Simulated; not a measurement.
Es87+, 12 electrons, occupied as [Ne] 3s2 (the NIST ground configuration). All-electron calculation, scalar-relativistic Kohn-Sham, LB94 model potential, spin-polarised, spherical densities, finite nucleus; Fermi nuclear charge, rms radius 5.85 fm (estimated from 0.836 A^(1/3) + 0.57 fm). Program: a radial shooting solver on a logarithmic mesh with Libxc functionals.

Normalised radial functions P(r) = r R(r), r in bohr:

| r | 2s | 2p |
|---|---|---|
| 0.001188 | 1.6181 | 0.0697 |
| 0.001319 | 1.7110 | 0.0820 |
| 0.001463 | 1.8057 | 0.0965 |
| 0.001624 | 1.9014 | 0.1135 |
| 0.001816 | 2.0044 | 0.1351 |
| 0.002015 | 2.0988 | 0.1588 |
| 0.002236 | 2.1907 | 0.1866 |
| 0.002481 | 2.2782 | 0.2190 |
| 0.002775 | 2.3654 | 0.2601 |
| 0.003079 | 2.4373 | 0.3048 |
| 0.003417 | 2.4976 | 0.3568 |
| 0.003791 | 2.5434 | 0.4172 |
| 0.004207 | 2.5710 | 0.4872 |
| 0.004705 | 2.5761 | 0.5747 |
| 0.005221 | 2.5533 | 0.6687 |
| 0.005793 | 2.4995 | 0.7764 |
| 0.006428 | 2.4099 | 0.8993 |
| 0.00719 | 2.2679 | 1.0502 |
| 0.007978 | 2.0889 | 1.2088 |
| 0.008852 | 1.8602 | 1.3864 |
| 0.009822 | 1.5784 | 1.5836 |
| 0.0109 | 1.2412 | 1.8005 |
| 0.01219 | 0.8155 | 2.0553 |
| 0.01353 | 0.3638 | 2.3100 |
| 0.01501 | -0.1378 | 2.5792 |
| 0.01665 | -0.6816 | 2.8585 |
| 0.01863 | -1.3017 | 3.1639 |
| 0.02067 | -1.8934 | 3.4434 |
| 0.02293 | -2.4809 | 3.7092 |
| 0.02545 | -3.0419 | 3.9500 |
| 0.02824 | -3.5518 | 4.1532 |
| 0.03158 | -4.0142 | 4.3146 |
| 0.03505 | -4.3367 | 4.3974 |
| 0.03889 | -4.5346 | 4.4035 |
| 0.04315 | -4.5928 | 4.3243 |
| 0.04826 | -4.4919 | 4.1386 |
| 0.05355 | -4.2512 | 3.8747 |
| 0.05942 | -3.8852 | 3.5310 |
| 0.06593 | -3.4209 | 3.1229 |
| 0.07316 | -2.8939 | 2.6715 |
| 0.08183 | -2.3020 | 2.1666 |
| 0.0908 | -1.7718 | 1.7089 |
| 0.1007 | -1.2947 | 1.2876 |
| 0.1118 | -0.8936 | 0.9222 |
| 0.125 | -0.5587 | 0.6044 |
| 0.1387 | -0.3362 | 0.3825 |
| 0.154 | -0.1873 | 0.2258 |
| 0.1708 | -0.0959 | 0.1233 |
| 0.1895 | -0.0447 | 0.0618 |
| 0.212 | -0.0175 | 0.0264 |
| 0.2352 | -0.0065 | 0.0107 |
| 0.261 | -0.0021 | 0.0039 |
| 0.2896 | -0.0006 | 0.0012 |
| 0.324 | -0.0001 | 0.0003 |
| 0.3595 | 0.0000 | 0.0001 |
| 0.3989 | 0.0000 | 0.0000 |

2s: eigenvalue -35653 eV, 1 radial node at r = 0.0146 bohr, <r> = 0.0506 bohr, 90 % of the charge inside 0.0791 bohr. 2p: eigenvalue -30513 eV, 0 radial nodes, <r> = 0.0479 bohr, 90 % of the charge inside 0.0784 bohr.

Time and hardware: the calculation behind this needed 0.13 s (wall time) on one thread (processor not recorded).
